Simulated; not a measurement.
Reactions of C2H8ClNSi, SMILES `C[Si](C)(N)Cl`.

Calculated with an electronic-structure code (gas phase, PBE0-D4/def2-TZVP geometries, no zero-point term in ΔE). CBS: MP2 limit from def2 TZ/QZ plus the TZ coupled-cluster correction, frozen cores. This one scheme is used for every species, atoms too. For atomizations the MP2-based limit and the directly extrapolated one differ by several kJ/mol either way, and by 10 to 25 for some Ge, Se and Sn compounds, so smaller differences from it don't rank the levels. No spin–orbit coupling; open shells (•) take unrestricted orbitals. Spin–orbit coupling would lower the free atoms: a little for C, Cl, Si. One conformer a species, not always the lowest.

Problem. Order these by ΔE at CCSD(T)/CBS, lowest first. (An estimate is asked.)
A. `C[Si](C)(N)Cl` + H₂ → `C[SiH](N)Cl` + CH₄
B. `C[Si](C)(N)Cl` + `CBO` → `CBOC` + `C[SiH](N)Cl`
C. `C[Si](C)(N)Cl` + HCl → `C[Si](N)(Cl)Cl` + CH₄
D. `C[Si](C)(N)Cl` + H₂S → `C[Si](C)(S)Cl` + NH₃
E. `C[Si](C)(N)Cl` → `C[Si]Cl` + CH₃NH₂
F. `C[Si](C)(N)Cl` + H₂O → `C[Si](C)(N)O` + HCl
G. `C[Si](C)(N)Cl` → 2 C• + Cl• + 8 H• + N• + Si•
H. `C[Si](C)(N)Cl` + `C=C[Si](F)(F)Cl` → `C[Si](C)(Cl)/C=C\[Si](F)(F)Cl` + NH₃

Solution. C (-102.7 kJ/mol), A (-16.5 kJ/mol), D (-1.6 kJ/mol), F (+12.4 kJ/mol), H (+67.6 kJ/mol), B (+102.3 kJ/mol), E (+350.9 kJ/mol), G (+4823.7 kJ/mol).

Largest T1 diagnostic: 0.012, for `CBOC`.

Wall times of runs on species here: PBE0-D4/def2-TZVP vibrational analysis (15 runs), 0.15 s to 4.1 min each. They ran on 2 to 4 threads of various AMD EPYC and Arm Neoverse processors (where recorded), plus one NVIDIA H100 GPU for one of the runs. Some shared hosts and GPUs; development build.
